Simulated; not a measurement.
The bromine ion Br3+, 32 electrons, occupied as [Ar] 3d10 4p2 5s2 (not the ground configuration).

All-electron calculation, scalar-relativistic Kohn-Sham, exchange-only PBE, spin-polarised, spherical densities, finite nucleus; open shells are filled with parallel spins first; Fermi nuclear charge, rms radius 4.1629 fm. Program: a radial shooting solver on a logarithmic mesh with Libxc functionals.

Energy parts (eV):
total: -70738.765
kinetic: 72311.297
electron-nucleus: -169009.481
Hartree: 28378.767
exchange: -2419.349

Orbitals (lengths in bohr, moments of r in powers of bohr; <r^-3> diverges for s and p1/2):
orbital  occ.  eigenvalue (eV)   <r^-3>       <r^4>
1s up       1        -13373.85        -  0.00001560
1s down     1        -13373.64        -  0.00001560
2s up       1        -1786.714        -    0.003101
2s down     1        -1786.615        -    0.003100
2p up       3        -1582.481     1357    0.002248
2p down     3        -1582.297     1357    0.002248
3s up       1        -290.7381        -      0.1933
3s down     1        -290.4074        -      0.1920
3p up       3        -226.1987    197.6      0.2328
3p down     3        -225.8090    197.9      0.2299
3d up       5        -119.3306    23.51      0.3778
3d down     5        -118.8049    23.67      0.3611
4s up       0         -65.3169        -       9.036
4s down     0         -61.4046        -       9.221
4p up       2         -49.8515    25.41       14.45
4p down     0         -45.9130    25.48       15.99
4d up       0         -27.9544    2.263       45.51
4d down     0         -25.0840    1.848       63.88
4f up       0         -12.8979  0.07163       311.9
4f down     0         -12.1769  0.04953       428.2
5s up       1         -23.4027        -       187.5
5s down     1         -23.1342        -       199.0
5p up       0         -18.7397    6.494       317.3
5p down     0         -18.5844    6.673       327.3

The highest occupied level is 5s down at -23.134 eV. The configuration is held as typed, so some empty levels lie below it. The electron density at the nucleus is 4.494e+04 e/bohr^3 (large components only). The spin density at the nucleus is 0.664 e/bohr^3 (1s -0.376, 2s 0.142, 3s -0.187, 5s 1.086). Spin moment in Bohr magnetons: 2.

Time and hardware: the calculation behind this needed 0.29 s of wall time on one thread of Arm Neoverse N1. The host was shared with other jobs.
